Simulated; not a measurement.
Task: Calculated with a radial shooting solver on a logarithmic mesh with Libxc functionals: scalar-relativistic Kohn-Sham, LDA (Slater exchange, Perdew-Wang correlation), spin-polarised, spherical densities, finite nucleus; open shells are filled with parallel spins first (spin-orbit coupling, left out, can overturn this in heavy ions); Fermi nuclear charge, rms radius of each element as measured or else 0.836 A^(1/3) + 0.57 fm. Response by self-consistent Sternheimer equations with the Hartree and adiabatic LDA kernel, the relativistic mass of each level held fixed and spin-orbit coupling left out. For heavy and open-shell atoms this level of theory can miss by tens of per cent. Rank Zr, No+, La3+, No, Zn, Kr, Tb+, Po (NIST ground configurations) by static dipole polarisability, largest first.

Result: Zr 111.4, No 101.3, Tb+ 65.80, Po 48.35, No+ 41.62, Zn 36.16, Kr 18.08, La3+ 7.685 bohr^3.

Time and hardware: 8 timed runs behind this needed 1.6 to 8.2 s of wall time each (median 3.8 s), on one thread (processor not recorded).
